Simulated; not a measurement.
**One elementary step**

Start structure (SiNH$_{3}$BrCl, closed shell), relaxed at PBE0-D4/def2-TZVP:

Si1  (-0.408, -0.239, -0.359)
Br2  (0.372, 0.206, -2.376)
N3  (0.485, 0.683, 0.743)
H4  (1.484, 0.774, 0.646)
H5  (-1.837, 0.105, -0.265)
Cl6  (-0.288, -2.275, -0.093)
H7  (0.191, 0.746, 1.705)
(Å)

The step: SiNH₃BrCl ([NH2][SiH]([Cl])[Br]) → SiNH₂Cl ([NH][SiH][Cl]) + HBr; bonds formed: Br2–H4; bonds broken: Si1–Br2, N3–H4. Program: an electronic-structure code. Basis: def2-TZVPP and def2-QZVPP. Cores are frozen in the correlated methods. Filled d shells of the heavier atoms are correlated. The def2 sets are not built for correlating such inner shells, so the correlated values are less sure here. Extrapolation: Hartree–Fock as exp(−7.88 √X), correlation as X^−2.97. Energies below are by CCSD(T) at an estimated basis limit (MP2 extrapolated from triple and quadruple zeta, plus CCSD(T) − MP2 in triple zeta).

Task: What are the electronic barrier and the energy of the step, from the start structure to the end structure? (Judge from chemistry; the value comes from the calculation.)

Result: Computed: Barrier 73.91 kcal/mol; step energy 73.11 kcal/mol (uphill); reverse barrier, their difference, 0.80 kcal/mol. Barrier and step energy count from the start structure, the reverse barrier from the end structure.

The saddle point: One imaginary mode of 139i cm⁻¹.
```json
{"pair": "Br2–H4", "start (Å)": "3.27", "saddle (Å)": "1.88", "end (Å)": "1.70"}
{"pair": "Si1–Br2", "start (Å)": "2.21", "saddle (Å)": "3.60", "end (Å)": "3.98"}
{"pair": "N3–H4", "start (Å)": "1.01", "saddle (Å)": "1.14", "end (Å)": "1.26"}
```

Zero-point energy (harmonic, PBE0-D4): ZPE is 23.81 kcal/mol at the start and 21.16 kcal/mol at the saddle, so the barrier goes from 73.91 to 71.26 kcal/mol.

First-order rate constant out of the start structure at 898 K by transition-state theory, with harmonic vibrational free energies alone and no tunnelling: ΔA‡ = 73.06 kcal/mol, so k = (kB T/h) exp(−ΔA‡/kB T) ≈ 10^-5 s⁻¹ (an order of magnitude at best: rotation, the number of equivalent paths and anharmonicity are left out).

No T1 diagnostic of these runs exceeds 0.014.

Labels in which every atom is bracketed show which atoms are joined, not bond orders.

For scale, one of the runs: CCSD(T)/def2-TZVPP, 205 basis functions, launched by `dft run in.yaml --threads 4 --pin off --events-out ev --progress --plain --max-ram 9574MiB`. Time: 81 s of wall clock on 4 CPU threads of an Arm Neoverse V2; the host was shared. Peak host memory: 2.6 GiB.
